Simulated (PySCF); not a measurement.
From one molecule to another.

First species: C2H12SSi4.
Atom-mapped SMILES: `[CH3:1][S:2][Si@@H:3]1[SiH2:4][CH2:5][SiH2:6][SiH2:7]1` (hydrogens: H8, H9, H10 on C1; H11 on Si3; H12, H13 on Si4; H14, H15 on C5; H16, H17 on Si6; H18, H19 on Si7)

Cartesian coordinates in Å at the GFN2-xTB level; atoms count from 1:
```
atom  x, y, z in Å
C1     2.8584    0.7234    0.2023
S2     2.5214   -0.2729    1.6834
Si3    0.3981   -0.6335    1.4133
Si4   -0.0821   -1.7929   -0.5617
C5    -1.7435   -0.9998   -1.0819
Si6   -1.8741    0.9016   -0.8850
Si7   -0.8498    1.3453    1.1599
H8     3.9117    0.9830    0.2293
H9     2.6445    0.1415   -0.6899
H10    2.2565    1.6277    0.2216
H11    0.1776   -1.4061    2.6380
H12    0.8804   -1.5795   -1.6563
H13   -0.2578   -3.2474   -0.4711
H14   -2.5279   -1.4518   -0.4713
H15   -1.9760   -1.2805   -2.1078
H16   -3.2866    1.2863   -0.9967
H17   -1.1980    1.5182   -2.0363
H18   -0.0610    2.5878    1.1453
H19   -1.8016    1.5589    2.2574
```

Second species: C₄H₃ClS.
SMILES: `c1csc(c1)Cl`

Levels: PBE0/pcSseg-1 for HOMO energy, LUMO energy and HOMO–LUMO gap. Geometries: GFN2-xTB. All species are isolated and taken at one optimised geometry, non-relativistic unless stated. Electronic properties by PySCF.

Values for the first species:

- HOMO energy: -6.54 eV
- LUMO energy: -1.41 eV
- HOMO–LUMO gap: 5.13 eV

(1) Estimate the same properties for the second species, and the change in each.

Answers

(1) 
```json
{"property": "HOMO energy", "first": "-6.54 eV", "second": "-6.86 eV", "second less first": "-0.32 eV"}
{"property": "LUMO energy", "first": "-1.41 eV", "second": "-0.75 eV", "second less first": "+0.66 eV"}
{"property": "HOMO–LUMO gap", "first": "5.13 eV", "second": "6.11 eV", "second less first": "+0.98 eV"}
```

One conformer stands for the species.

Cost: of two timed runs behind this (PBE0/pcSseg-1 NMR shielding; inputs of 9 to 19 atoms), the shorter needed 13 s of wall time and the longer 45 s, on one thread of Arm Neoverse V2 (where recorded). Some hosts were shared, so the times are rough.
